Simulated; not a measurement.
Values are calculated unless marked as measured or tabulated.
Species: Sc+. Configuration: [Ar] 3d1 4s1 (the NIST ground configuration). Level of theory: scalar-relativistic Kohn-Sham, BLYP, spin-polarised, spherical densities, finite nucleus; open shells are filled with parallel spins first; Fermi nuclear charge, rms radius 3.5459 fm (a radial shooting solver on a logarithmic mesh with Libxc functionals).

Unscreened Slater integrals over Kohn-Sham orbitals (cm^-1). They are taken over the spin-up orbitals. Empty in this configuration: 4p.

F0(4s,4s): 59862
F0(4s,3d): 72486
G2(4s,3d): 14108
F0(4s,3p): 76281
G1(4s,3p): 5348.6
F0(4s,3s): 76870
G0(4s,3s): 3672.8
F0(4s,4p): 53558
G1(4s,4p): 34740
F0(3d,3d): 119860
F2(3d,3d): 53623
F4(3d,3d): 33015
F0(3d,3p): 139960
F2(3d,3p): 63590
G1(3d,3p): 79094
G3(3d,3p): 47012
F0(3d,3s): 144280
G2(3d,3s): 58622
F0(3d,4p): 61467
F2(3d,4p): 17211
G1(3d,4p): 9961.8
G3(3d,4p): 7663.0
F0(3p,3p): 169940
F2(3p,3p): 85061
F0(3p,3s): 176580
G1(3p,3s): 117100
F0(3p,4p): 63919
F2(3p,4p): 12049
G0(3p,4p): 3155.6
G2(3p,4p): 3623.4
F0(3s,3s): 184040
F0(3s,4p): 64332
G1(3s,4p): 3864.0
F0(4p,4p): 49124
F2(4p,4p): 26110

Derived for the open shells (J is the average intra-shell exchange parameter used in DFT+U). 3d: Racah B = F2/49 - 5 F4/441 = 720.0 cm^-1, C = 35 F4/441 = 2620 cm^-1, C/B = 3.64, F4/F2 = 0.616, J = (F2 + F4)/14 = 6188 cm^-1.

Cost: the run behind this took 0.21 s of wall time on one thread (processor not recorded).
